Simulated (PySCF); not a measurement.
# Bonding in `NC[C@H]1C[C@H]([SiH2]O[SiH3])C1`

C₅H₁₅NOSi₂.
Atom-mapped SMILES: `[NH2:1][CH2:2][C@H:3]1[CH2:4][C@H:5]([SiH2:6][O:7][SiH3:8])[CH2:9]1` (hydrogens: H10, H11 on N1; H12, H13 on C2; H14 on C3; H15, H16 on C4; H17 on C5; H18, H19 on Si6; H20, H21, H22 on Si8; H23, H24 on C9)

Geometry (GFN2-xTB, Å), atoms numbered from 1 in this order:
```xyz
24
C5H15NOSi2 angstrom
N     -3.9231   -0.2436   -0.3662
C     -2.7705    0.6312   -0.4979
C     -1.4182   -0.0792   -0.4293
C     -0.1660    0.8110   -0.4277
C      0.3858    0.0043    0.7660
Si     1.7720   -1.2158    0.3325
O      3.0881   -0.4039   -0.1472
Si     4.0955    0.7449   -0.6812
C     -1.0012   -0.6422    0.9399
H     -3.9237   -0.9337   -1.1108
H     -3.8730   -0.7477    0.5135
H     -2.8318    1.3757    0.3014
H     -2.8583    1.1549   -1.4549
H     -1.3707   -0.8438   -1.2099
H      0.4306    0.8015   -1.3382
H     -0.3971    1.8450   -0.1729
H      0.6808    0.6319    1.6106
H      2.1810   -1.9863    1.5068
H      1.3929   -2.0668   -0.7968
H      4.2953    1.6939    0.4126
H      5.3178    0.0315   -1.0396
H      3.4727    1.3915   -1.8364
H     -1.5742   -0.2074    1.7594
H     -1.0165   -1.7269    1.0409
```

Bond orders from the PBE0/pcSseg-1 density (PySCF). One conformer (not necessarily the lowest) at the GFN2-xTB geometry, without solvent, vibrations or thermal averaging.

Where do the orders between heavy atoms depart from those drawn in the SMILES?

The largest departure is 0.145, at C5–Si6 (drawn single, 0.855). Drawn single, order below 0.88: C5–Si6 (0.855).

Set the Mayer orders of the bonds between heavy atoms beside their lengths.

```csv
bond,drawn as,length (Å),Mayer order
N1–C2,single,1.453,1.032
C2–C3,single,1.529,1.004
C3–C4,single,1.536,0.987
C4–C5,single,1.543,1.023
C5–Si6,single,1.897,0.855
Si6–O7,single,1.619,0.925
O7–Si8,single,1.619,0.935
C5–C9,single,1.540,1.019
C9–C3,single,1.538,0.983
```

By pair of heavy elements: C–C: lowest C9–C3 (0.983, 1.538 Å), highest C4–C5 (1.023, 1.543 Å); in 3 of the 10 pairs the longer bond (by over 0.003 Å) has the higher order (by 0.02 or more). O–Si: all 2 within 0.02 of one another (0.925 to 0.935).

And the bonds to hydrogen?

H–N: 0.96 (2 bonds); C–H: 0.93 to 0.95 (8 bonds); H–Si: 0.92 to 0.93 (5 bonds).

Sum the orders of all bonds at each heavy atom with more than one neighbour and set the sums beside the valence in the SMILES.

N1 2.949 (drawn 3), C2 3.936 (drawn 4), C3 3.906 (drawn 4), C4 3.902 (drawn 4), C5 3.840 (drawn 4), Si6 3.624 (drawn 4), O7 1.860 (drawn 2), Si8 3.707 (drawn 4), C9 3.897 (drawn 4). Orders between atoms that aren't bonded are not in these sums.

The Mayer order sums products of elements of PS (density times overlap matrix) between the two atoms' basis functions, so it depends on the basis set.

Time and hardware: the PBE0/pcSseg-1 NMR shielding run behind this (24 atoms in its input) took 1.7 min of wall time on one thread of Arm Neoverse N1, with a peak memory of 1.1 GiB. The host was shared with other jobs.
